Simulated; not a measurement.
XC4 (charge +1): gap (eV) at several levels, gas phase, relaxed structures. Clusters are the lowest isomers that short searches found in that spin, judged at the geometry's level. Core potentials for Y in the def2 sets, no spin–orbit coupling. HOMO and LUMO are taken over both spins. The structures are stationary points that may keep the symmetry of their start. Remarks come from the PBE and PBE0 runs and from stability tests at other levels; not every state was tested.

```csv
species,state,geometry,PBE-D4/def2-SVP,PBE-D4/def2-TZVP,r2SCAN-D4/def2-TZVP,PBE0-D4/def2-SVP,PBE0-D4/def2-TZVP,remarks
MgC4⁺,doublet,PBE0-D4/def2-SVP,0.47,0.46,1.33,2.15,2.17,spin-contaminated (⟨S²⟩ up to 0.84)
YC4⁺,singlet,B3LYP-D4/def2-SVP,3.02,3.06,3.56,4.89,4.91,restricted SCF unstable in HF
GeC4⁺,doublet,B3LYP-D4/def2-SVP,0.88,0.77,2.02,3.44,3.30,spin-contaminated (⟨S²⟩ up to 0.89)
```

Over the 3 species that have every level, the mean is 1.46 at PBE-D4/def2-SVP, 1.43 at PBE-D4/def2-TZVP, 2.30 at r2SCAN-D4/def2-TZVP, 3.49 at PBE0-D4/def2-SVP, 3.46 at PBE0-D4/def2-TZVP. Orbital gaps grow with the share of exact exchange and aren't one observable across functionals.

Cost: 24 timed runs behind this (inputs of 5 atoms) took 0.7 to 43 s of wall time each (median 3.1 s), on 4 threads of various Arm Neoverse and Intel Xeon processors. The hosts were shared with other jobs. The program was a development build.
